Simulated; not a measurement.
# Relative stability

The two ends of one reaction step of CH6ClOSi (charge -1), closed shell (PBE0-D4/def2-TZVPD).

A:

Cl1  (0.670, -2.477, 0.280)
C2  (-0.066, 0.746, 0.713)
Si3  (-0.163, -0.043, -1.019)
O4  (0.312, 0.011, 1.842)
H5  (0.609, 1.609, 0.576)
H6  (-1.067, 1.187, 0.862)
H7  (-0.606, 1.225, -1.747)
H8  (1.103, -0.375, -1.722)
H9  (-1.281, -0.974, -1.316)
H10  (0.490, -0.909, 1.532)
(Å)

B:

```csv
atom,x (Å),y (Å),z (Å)
Cl1,-2.5224,-0.8889,0.1200
C2,-0.9558,-0.2847,0.8041
Si3,0.3852,0.0940,-0.6239
O4,1.4138,0.5497,0.6862
H5,-1.2194,0.6032,1.3841
H6,-0.6272,-1.0619,1.4986
H7,-0.5726,1.0263,-1.3500
H8,1.5968,0.4584,-1.6083
H9,0.2591,-1.3125,-1.1893
H10,2.2423,0.8166,0.2788
```

Basis: def2-TZVPPD; cores frozen in the correlated methods. B3LYP uses VWN-RPA correlation.

Which structure is lower at CCSD(T), and by how much? (To be estimated.)

The calculation gives: A, by 67.2 kJ/mol (electronic energy, against the other). By their contacts, A is a complex of CH₆OSi ([OH][CH2][SiH3]) + Cl, total charge -1 and B is CH₆ClOSi ([OH][SiH3][CH2][Cl]), total charge -1.

All methods give the same order:

```json
{"method": "SPW92", "E(B) − E(A) (kJ/mol)": "76.2"}
{"method": "PBE-D4", "E(B) − E(A) (kJ/mol)": "75.4"}
{"method": "BLYP-D4", "E(B) − E(A) (kJ/mol)": "78.4"}
{"method": "r2SCAN-D4", "E(B) − E(A) (kJ/mol)": "71.4"}
{"method": "B97M-V", "E(B) − E(A) (kJ/mol)": "61.0"}
{"method": "PBE0-D4", "E(B) − E(A) (kJ/mol)": "76.9"}
{"method": "B3LYP-D4", "E(B) − E(A) (kJ/mol)": "79.6"}
{"method": "r2SCAN0-D4", "E(B) − E(A) (kJ/mol)": "73.5"}
{"method": "BHLYP-D4", "E(B) − E(A) (kJ/mol)": "81.4"}
{"method": "CAM-B3LYP-D4", "E(B) − E(A) (kJ/mol)": "79.7"}
{"method": "wB97X-V", "E(B) − E(A) (kJ/mol)": "75.4"}
{"method": "wB97M-V", "E(B) − E(A) (kJ/mol)": "72.9"}
{"method": "B2PLYP", "E(B) − E(A) (kJ/mol)": "73.8"}
{"method": "PBE-QIDH", "E(B) − E(A) (kJ/mol)": "71.7"}
{"method": "RPA on PBE", "E(B) − E(A) (kJ/mol)": "62.5"}
{"method": "HF", "E(B) − E(A) (kJ/mol)": "89.6"}
{"method": "MP2", "E(B) − E(A) (kJ/mol)": "63.9"}
{"method": "CCSD", "E(B) − E(A) (kJ/mol)": "69.8"}
{"method": "CCSD(T)", "E(B) − E(A) (kJ/mol)": "67.2"}
```

The T1 diagnostic stays at or below 0.012.

Labels in which every atom is bracketed show which atoms are joined, not bond orders.

For scale, one of the runs: CCSD(T)/def2-TZVPPD, 278 basis functions, launched by `dft run in.yaml --threads 8 --pin off --events-out ev --progress --plain --max-ram 19148MiB`. The run took 48 s on 8 CPU threads of a Oxide Virtual Turin-like (shared host), with 7.5 GiB of host memory at its peak.
